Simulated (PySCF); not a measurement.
A PySCF script (with the pyscf-properties extension) for the NMR shieldings of `C#[C][GeH2][C@@H]1C(=O)[SiH2][C@@H]1C`, C$_{6}$H$_{10}$GeOSi, on a GFN2-xTB geometry:

```python
import basis_set_exchange as bse
import numpy as np
from pyscf import gto, dft
from pyscf.prop import nmr

atoms = """
C     2.816195   -1.399838    0.456221
C     2.242714   -0.516541   -0.125071
Ge    1.332651    0.891684   -1.019403
C    -0.475186    1.215429   -0.229585
C    -0.187865    1.439637    1.222930
O     0.394361    2.363196    1.738820
Si   -1.046006   -0.205918    1.761151
C    -1.449914    0.024614   -0.110748
C    -1.217240   -1.120199   -1.083574
H     3.326200   -2.172732    0.958177
H     2.152790    2.136847   -0.869958
H     1.238365    0.520388   -2.478508
H    -0.875728    2.094162   -0.742647
H    -0.140984   -1.309003    2.067530
H    -2.168272   -0.111636    2.688462
H    -2.473178    0.388845   -0.256054
H    -1.321648   -0.778797   -2.114291
H    -1.940524   -1.915526   -0.913835
H    -0.216534   -1.535363   -0.957078
"""
names = dict.fromkeys(["C", "Ge", "O", "Si", "H"], "pcSseg-1")
basis = {el: gto.basis.parse(bse.get_basis(n, elements=[el], fmt="nwchem")) for el, n in names.items()}
mol = gto.M(atom=atoms, basis=basis, charge=0, verbose=0)
mf = dft.RKS(mol, xc="PBE0")
mf.grids.level = 2
mf.grids.alignment = dft.numint.BLKSIZE   # the property module wants whole blocks of grid points
mf.conv_tol = 1e-9
mf.kernel()

calc = nmr.RKS(mf)   # GIAO
C = mf.mo_coeff
Co = C[:, mf.mo_occ > 0]
resp = mf.gen_response(singlet=True, hermi=2)
def vind(x):   # induced exchange potential for any number of trial vectors
    d = np.einsum("pi,xij,qj->xpq", C, 2 * x.reshape(-1, C.shape[1], Co.shape[1]), Co, optimize=True)
    return np.einsum("xpq,pi,qj->xij", resp(d - d.transpose(0, 2, 1)), C, Co, optimize=True).ravel()
mo1, _ = nmr.rhf.solve_mo1(calc, with_cphf=vind)
sigma = calc.kernel(mo1)
for i, s in enumerate(sigma):   # ppm
    print("%2d %-2s %9.2f" % (i, mol.atom_pure_symbol(i), np.trace(s) / 3))
```

Task: Give the expected output.

Result: 
```
 0 C      80.06
 1 C      99.65
 2 Ge   1530.67
 3 C     116.83
 4 C     -54.78
 5 O    -490.78
 6 Si    366.51
 7 C     169.64
 8 C     165.88
 9 H      29.72
10 H      27.50
11 H      27.25
12 H      27.81
13 H      26.47
14 H      26.54
15 H      29.30
16 H      30.00
17 H      30.19
18 H      29.74
```

These numbers come from an equivalent density-fitted implementation of the same equations, which agrees with the script to about 0.01 ppm for H and up to a few tenths of a ppm for heavy atoms, so last digits may differ.

Relativistic effects, spin–orbit coupling among them, are left out; they matter for Ge and for the light atoms bonded to it.

Size and cost of the density-fitted run: 234 basis functions, 59 s wall time on 1 thread of an Arm Neoverse V2, shared host; peak memory 1.1 GiB.
